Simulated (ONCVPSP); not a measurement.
# Building the ONCV potential for Pb (PBEsol, fully relativistic).

The input file (ONCVPSP 4.0.1):

```
# ATOM AND REFERENCE CONFIGURATION
# atsym  z   nc   nv     iexc    psfile
  Pb 82.00   12    3  -116133      upf
#
#   n    l    f
    1    0    2.00
    2    0    2.00
    2    1    6.00
    3    0    2.00
    3    1    6.00
    3    2   10.00
    4    0    2.00
    4    1    6.00
    4    2   10.00
    4    3   14.00
    5    0    2.00
    5    1    6.00
    5    2   10.00
    6    0    2.00
    6    1    1.75
#
# PSEUDOPOTENTIAL AND OPTIMIZATION
# lmax
    2
#
#   l,   rc,      ep,       ncon, nbas, qcut
    0    1.95    0.00    3    6    4.30
    1    2.65    0.00    3    6    3.50
    2    1.85    0.00    3    7   10.00
#
# LOCAL POTENTIAL
# lloc, lpopt,  rc(5),   dvloc0
    4    4    1.70    1.00
#
# VANDERBILT-KLEINMAN-BYLANDER PROJECTORs
# l, nproj, debl
    0    2    2.20
    1    2    0.50
    2    2    3.20
#
# MODEL CORE CHARGE
# icmod, fcfact, rcfact
    2    0.45    1.10
#
# LOG DERIVATIVE ANALYSIS
# epsh1, epsh2, depsh
   -2.00    5.00    0.02
#
# OUTPUT GRID
# rlmax, drl
    6.00    0.01
#
# TEST CONFIGURATIONS
# ncnf
    4
# nvcnf
#   n    l    f
    3
    5    2   10.00
    6    0    2.00
    6    1    2.00
#
    3
    5    2   10.00
    6    0    2.00
    6    1    1.00
#
    3
    5    2   10.00
    6    0    2.00
    6    1    0.00
#
    3
    5    2   10.00
    6    0    1.00
    6    1    0.00
#
```

Command:

```bash
oncvpspr.x < Pb.dat > Pb.out
```

The program printed (shortened: citation, most of the input echo, consistency checks and plot data are left out):

```
ONCVPSP  (Optimized Norm-Conservinng Vanderbilt PSeudopotential)
relativistic version 4.0.1

#   n    l    f        energy (Ha)
    1    0    2.00    -3.2322169D+03
    2    0    2.00    -5.7766752D+02
    2    1    6.00    -4.7429091D+02    -5.5472690D+02
    3    0    2.00    -1.3869117D+02
    3    1    6.00    -1.1040355D+02    -1.2834879D+02
    3    2   10.00    -8.9599257D+01    -9.3418261D+01
    4    0    2.00    -3.1432702D+01
    4    1    6.00    -2.2563852D+01    -2.6960139D+01
    4    2   10.00    -1.4463227D+01    -1.5283561D+01
    4    3   14.00    -4.8505530D+00    -5.0354673D+00
    5    0    2.00    -5.3464408D+00
    5    1    6.00    -2.9951916D+00    -3.8194672D+00
    5    2   10.00    -8.0187013D-01    -8.9706784D-01
    6    0    2.00    -5.0430623D-01
    6    1    1.75    -1.6827084D-01    -2.2650717D-01

Reference configufation results
  iterations    23
  all-electron total energy (Ha)   -2.09229030D+04

Begin loop to  construct optimized pseudo wave functions
and semi-local pseudopoentials for all angular momenta

   Wellstate for l =  0  n =  8 kap= -1
     eigenvalue =   1.6957
     asymptotic potential =   2.1957
     half-point radius =  4.2663

Calculating optimized projector #   1

 for l=   0

    Fraction of norm inside rc  0.359195
    Optimizing pswf for qcut=   4.29 a_B^-1,  ecut=   9.22 Ha
    Residual kinetic energy error=  3.31D-05 Ha
 ERROR pspot:  first pseudo wave function has node,          program will stop
 ERROR pspot: try changing psp parameters for this l
```

The run stopped because the optimised pseudo-wave of the first projector has a node, so the radial equation cannot be inverted for a potential.

The run took about 0.33 s on one core of a shared server CPU.
